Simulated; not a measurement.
Gas-phase electronic energies from the program, PBE0-D4/def2-TZVP geometries. CBS: MP2 limit from def2 TZ/QZ plus the TZ coupled-cluster correction, frozen cores. This one scheme is used for every species. Functionals use def2-TZVPP. B3LYP here is the variant with VWN-RPA as its local correlation; programs differ in this. For Ge outer-core shells are correlated without core-valence functions, which leaves a few kJ/mol of doubt a bond. Scalar relativity is left out up to krypton. One conformer a species, not always the lowest.

Reaction (ligand exchange at the Si–C bond): `N[SiH2]C=S` + `[NH2][GeH2][NH2]` → `N[SiH2][NH][GeH2][NH2]` + `C=S`

`N[SiH2]C=S`:

```xyz
9

N     0.229    1.372    0.511
Si   -0.034   -0.301    0.657
C    -0.315   -0.960   -1.084
S    -0.151   -0.067   -2.416
H     0.386    1.740   -0.417
H     0.618    1.948    1.237
H     1.100   -1.081    1.237
H    -1.236   -0.639    1.471
H    -0.597   -2.012   -1.195
```

`[NH2][GeH2][NH2]`:

```xyz
9

N    -0.736   -1.269    0.470
Ge    0.476   -0.141   -0.314
N    -0.146    1.529    0.111
H    -0.768   -1.215    1.478
H    -0.668   -2.236    0.189
H     0.475   -0.525   -1.812
H     1.922   -0.183    0.233
H     0.494    2.288   -0.075
H    -1.050    1.751   -0.282
```

`N[SiH2][NH][GeH2][NH2]`:

Z-matrix (Å, degrees):
```
Si
N 1 1.711
N 1 1.712 2 111.0
H 1 1.495 2 103.0 3 125.0
H 1 1.491 2 115.4 3 -117.5
Ge 2 1.844 1 126.4 3 -134.3
H 2 1.010 1 117.9 3 53.9
H 3 1.007 1 121.8 2 59.5
H 3 1.006 1 120.4 2 -149.5
N 6 1.836 2 115.9 1 -69.8
H 6 1.534 2 108.4 1 48.8
H 6 1.536 2 105.7 1 171.4
H 10 1.011 6 114.0 2 70.4
H 10 1.011 6 114.8 2 -55.8
```

`C=S`:

Z-matrix (Å, degrees):
```
C
S 1 1.599
H 1 1.090 2 122.2
H 1 1.090 2 122.2 3 -180.0
```

Is it downhill or uphill in electronic energy at CCSD(T)/CBS, and by how much? (An estimate is asked.)

The calculation gave: Downhill: ΔE = -71.4 kJ/mol.

What do these levels give: r2SCAN-D4, B3LYP-D4, ωB97X-V, PBE, PBE0, B3LYP, HF/def2-TZVPP, SCS-MP2/def2-TZVPP, MP2/def2-QZVPP, SCS-MP2/def2-QZVPP, HF/CBS(def2), CCSD/CBS(def2)? (Best estimate.)

The calculation gave: r2SCAN-D4 -65.4, B3LYP-D4 -68.4, ωB97X-V -70.1, PBE -58.0, PBE0 -63.0, B3LYP -67.4, HF/def2-TZVPP -80.1, SCS-MP2/def2-TZVPP -76.3, MP2/def2-QZVPP -73.2, SCS-MP2/def2-QZVPP -74.7, HF/CBS(def2) -80.8, CCSD/CBS(def2) -72.7 kJ/mol.

Largest T1 diagnostic among the species: 0.016.

In def2-TZVPP, CCSD(T) changes the Hartree–Fock value by +5.6 kJ/mol (the triples alone add +1.2 kJ/mol) and MP2 changes it by +5.3 kJ/mol. From PBE to PBE0 (25 % exact exchange), in def2-TZVPP and without D4, ΔE moves by −5.0 kJ/mol.

Wall-clock times of runs on species here (4 to 14 atoms): PBE0-D4/def2-TZVPP single point (4 runs), 0.6 to 4.4 s each on 2 threads, plus one NVIDIA H100 GPU for one of the runs; r2SCAN-D4/def2-TZVPP single point (4 runs), 1.4 to 6 s each on 2 threads, plus one NVIDIA H100 GPU for one of the runs; wB97X-V/def2-TZVPP single point (4 runs), 1.9 to 11 s each on 2 threads, plus one NVIDIA H100 GPU for one of the runs; CCSD(T)/def2-QZVPP single point, 19 s on 2 threads; CCSD(T)/def2-TZVPP single point (4 runs), 1.8 to 84 s each on 2 threads, plus one NVIDIA H100 GPU for one of the runs; PBE0-D4/def2-TZVP vibrational analysis (3 runs), 12 s to 2.4 min each on 2 threads. They ran on AMD EPYC 7R13 or Arm Neoverse V1 (where recorded). Some hosts and some GPUs were shared with other jobs. The program was a development build.
